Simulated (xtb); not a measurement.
xtb was given this input:
```
$ xtb mol.xyz --gfn 2 --chrg 1 --uhf 0 --json

# file mol.xyz
15

C     -2.27314975    -0.92735090    -0.31781864
O     -0.89153368    -0.76475197    -0.30457590
Si     0.01879470     0.30171243     0.56011980
C     -0.41433734     2.11669430     0.18789395
O      1.53336288     0.10005209    -0.00807647
C      2.17956423    -1.07113937    -0.39841495
H     -2.77974504     0.01491483    -0.54257224
H     -2.51783790    -1.65840423    -1.09001329
H     -2.63045096    -1.29367249     0.64835554
H     -0.40713752     2.28924205    -0.88724470
H     -1.39942526     2.36869412     0.56743619
H      0.30253740     2.79012505     0.64172654
H      2.98617148    -0.79876014    -1.08128763
H      1.49088979    -1.75239707    -0.90080548
H      2.60477603    -1.57534139     0.47398452
```

**Question.** What is the computed partial charges in atom order (GFN2-xTB (xtb))?

**Answer.** C1 0.00, O2 -0.23, Si3 0.69, C4 -0.19, O5 -0.24, C6 0.00, H7 0.08, H8 0.11, H9 0.08, H10 0.14, H11 0.12, H12 0.14, H13 0.12, H14 0.09, H15 0.09

**Question.** Estimate the HOMO-LUMO gap that GFN2-xTB returns for this input.

**Answer.** 2.68 eV

**Question.** Predict the total energy from GFN2-xTB.

**Answer.** -20.4886 Eh
